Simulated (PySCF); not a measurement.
The gradient vanishes at this geometry of C2H4FSi (charge -1) (point group Cs).

```xyz
8

C      0.1403    -0.8152    -0.1537
Si     1.8606    -0.9032     0.2798
F      2.1810     0.6895     0.9713
C     -0.8592     0.3041     0.0064
H     -0.2607    -1.7474    -0.6086
H     -0.3790     1.1925     0.4672
H     -1.7300     0.0351     0.6562
H     -1.3068     0.6452    -0.9613
```
Charge -1, spin multiplicity 1.

Question: Minimum or saddle, according to PBE-D3(BJ)/def2-SVPD, restricted, density fitting as run in PySCF?

Answer: Minimum. Vibrational wavenumbers (cm⁻¹): 146, 166, 242, 405, 601, 602, 711, 914, 974, 1087, 1257, 1298, 1399, 1407, 2842, 2862, 2970, 2995. Grid noise in these wavenumbers is a few cm⁻¹.
